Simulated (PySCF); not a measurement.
C5H11Si2 (doublet state).
Z-matrix (Å and degrees, GFN2-xTB geometry), rows numbered from 1:
```
C 
C   1  1.3246
C   2  1.4968  1  121.54
Si  2  1.8936  1  122.05  3  -179.50
C   4  1.8774  2  113.50  1   136.78
Si  5  1.8742  4   96.54  2   109.53
C   6  1.9208  5   84.99  4     4.09
H   1  1.0771  2  121.96  3   179.53
H   1  1.0808  2  122.22  3    -0.44
H   3  1.0890  2  111.50  1     4.55
H   3  1.0886  2  110.36  1   125.75
H   3  1.0895  2  109.69  1  -116.22
H   4  1.4692  2  109.07  1     3.50
H   5  1.0791  4  131.40  2   -81.82
H   6  1.4686  5  115.37  4  -110.42
H   6  1.4673  5  116.37  4   120.16
H   7  1.0867  4  115.42  2    10.71
H   7  1.0864  4  113.12  2   133.50
```

The hyperfine couplings belong to this conformer and change with its torsions.

Identity: `C=C(C)[Si@H]1[CH][SiH2]C1` [radical].

Theory: UKS B3LYP, pcH-1 on C H Si, non-relativistic, mean-field spin-orbit, GIAO in PySCF 2.14.0. Isolated species at its GFN2-xTB geometry (one conformer only). A GFN2-xTB geometry isn't a minimum of the functional, and hyperfine couplings can be far from their values at a DFT geometry. The SCF solution wasn't tested for stability.

Problem. Predict the first-order ENDOR lines of H15, H16, H14, H13, H17, H9 and H8 under fast tumbling at B = 1211.9 mT (Q band).

Solution. ν± = |νn ± a/2|, one line for each electron-spin manifold; νn = |g_N| × 7.62259 MHz/T × B.

```json
{"nuclei": "H15", "isotope": "1H", "g_N": "5.5857", "νn (MHz)": "51.60", "a_iso (MHz)": "60.38", "lower line (MHz)": "21.41", "upper line (MHz)": "81.79"}
{"nuclei": "H16", "isotope": "1H", "g_N": "5.5857", "νn (MHz)": "51.60", "a_iso (MHz)": "52.94", "lower line (MHz)": "25.13", "upper line (MHz)": "78.07"}
{"nuclei": "H14", "isotope": "1H", "g_N": "5.5857", "νn (MHz)": "51.60", "a_iso (MHz)": "-52.54", "lower line (MHz)": "25.33", "upper line (MHz)": "77.87"}
{"nuclei": "H13", "isotope": "1H", "g_N": "5.5857", "νn (MHz)": "51.60", "a_iso (MHz)": "41.98", "lower line (MHz)": "30.61", "upper line (MHz)": "72.59"}
{"nuclei": "H17", "isotope": "1H", "g_N": "5.5857", "νn (MHz)": "51.60", "a_iso (MHz)": "12.07", "lower line (MHz)": "45.57", "upper line (MHz)": "57.63"}
{"nuclei": "H9", "isotope": "1H", "g_N": "5.5857", "νn (MHz)": "51.60", "a_iso (MHz)": "4.19", "lower line (MHz)": "49.51", "upper line (MHz)": "53.69"}
{"nuclei": "H8", "isotope": "1H", "g_N": "5.5857", "νn (MHz)": "51.60", "a_iso (MHz)": "1.00", "lower line (MHz)": "51.10", "upper line (MHz)": "52.10"}
```

Problem. Which pairs are centred on the nuclear Larmor frequency, and which on half the coupling?

Solution. Centred on νn, since |a| < 2νn: H15, H16, H14, H13, H17, H9 and H8. No pair has |a| > 2νn.

The largest Mulliken spin population is on C5 (+0.97). The angles at C5 add up to 358.9°, so it is planar; its axial dipolar tensor and the negative coupling of its proton fit spin in a p orbital normal to that plane.

Time: 2.2 min of wall time (grids of density and orbitals included); peak memory 1.0 GiB. Hardware: one thread, AMD EPYC (x86_64), shared host with 64 logical CPUs at a one-minute load of 59.
